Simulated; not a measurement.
`C#Cc1ccc(C#Cc2ccccc2)cc1` with charge +1. Total charge 1; doublet. Geometry PBE-D4/def2-SVP, that of the neutral singlet; atoms count from 1.

```xyz
26

C     5.382   -0.033    4.326
C     4.426   -0.026    3.558
C     3.313   -0.020    2.663
C     3.243    0.919    1.602
C     2.156    0.925    0.728
C     1.096   -0.005    0.882
C    -0.016    0.001   -0.012
C    -0.976    0.007   -0.784
C    -2.089    0.012   -1.679
C    -2.068   -0.770   -2.861
C    -3.162   -0.761   -3.735
C    -4.291    0.025   -3.451
C    -4.322    0.804   -2.283
C    -3.234    0.803   -1.402
C     1.167   -0.944    1.944
C     2.254   -0.950    2.818
H     6.224   -0.039    5.003
H     4.059    1.644    1.476
H     2.109    1.656   -0.092
H    -1.183   -1.384   -3.080
H    -3.133   -1.374   -4.649
H    -5.149    0.029   -4.140
H    -5.204    1.422   -2.056
H    -3.254    1.412   -0.487
H     0.351   -1.669    2.071
H     2.300   -1.680    3.639
```

Single mean-field runs in def2-TZVP are fitted with def2-universal-jkfit.

Q: Estimate the Mulliken populations from the PBE0/def2-TZVP orbitals of the program.

A: 
| atom | charge (e) | spin (α − β) |
| --- | --- | --- |
| C1 | 0.02 | 0.27 |
| C2 | 0.04 | -0.07 |
| C3 | 0.04 | 0.21 |
| C4 | -0.15 | -0.01 |
| C5 | -0.15 | 0.03 |
| C6 | 0.04 | 0.18 |
| C7 | 0.11 | 0.01 |
| C8 | 0.25 | 0.27 |
| C9 | 0.05 | 0.01 |
| C10 | -0.18 | 0.03 |
| C11 | -0.14 | -0.01 |
| C12 | -0.06 | 0.05 |
| C13 | -0.14 | -0.01 |
| C14 | -0.18 | 0.02 |
| C15 | -0.15 | 0.03 |
| C16 | -0.15 | -0.01 |
| H17 | 0.24 | -0.01 |
| H18 | 0.18 | 0.00 |
| H19 | 0.18 | 0.00 |
| H20 | 0.15 | 0.00 |
| H21 | 0.16 | 0.00 |
| H22 | 0.16 | 0.00 |
| H23 | 0.16 | 0.00 |
| H24 | 0.15 | 0.00 |
| H25 | 0.18 | 0.00 |
| H26 | 0.18 | 0.00 |
Mulliken values depend strongly on the basis.

Q: Where does the spin sit?

A: Summed by element: C 1.02, H -0.02, of 1 unpaired in all. Largest on single atoms: C8 0.27, C1 0.27, C3 0.21.

Q: And the Mayer bond orders between heavy atoms (over 0.3)?

A: C1–C2 2.52 (1.23 Å); C2–C3 1.23 (1.43 Å); C3–C4 1.26 (1.42 Å); C3–C16 1.26 (1.42 Å); C4–C5 1.52 (1.39 Å); C5–C6 1.25 (1.42 Å); C6–C7 1.22 (1.43 Å); C6–C15 1.25 (1.42 Å); C7–C8 2.36 (1.23 Å); C8–C9 1.12 (1.43 Å); C9–C10 1.30 (1.42 Å); C9–C14 1.30 (1.42 Å); C10–C11 1.48 (1.40 Å); C11–C12 1.39 (1.40 Å); C12–C13 1.39 (1.40 Å); C13–C14 1.48 (1.40 Å); C15–C16 1.53 (1.39 Å).
